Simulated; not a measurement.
Species: Au48+. Configuration: [Ar] 3d10 4s2 4p1 (the NIST ground configuration). Method: Dirac Kohn-Sham, LDA (Slater exchange, Perdew-Wang correlation), spin-unpolarised, spherical densities, point nucleus; open shells fill j = l - 1/2 first; computed with a radial shooting solver on a logarithmic mesh with Libxc functionals.

Spin-orbit splittings of the eigenvalues, e(l+1/2) - e(l-1/2), with zeta = 2 splitting/(2l+1) and mean radii in bohr:

shell,occ.,splitting (eV),zeta (eV),<r> j=l-1/2,<r> j=l+1/2
2p,6,1841,1227,0.05789,0.06639
3p,6,423.5,282.3,0.1703,0.1849
3d,10,92.51,37.00,0.1603,0.1648
4p,1,143.6,95.76,0.3531,0.3736
4d,0,31.44,12.57,0.3590,0.3647

Cost: the calculation behind this needed 0.06 s (wall time) on one thread (processor not recorded).
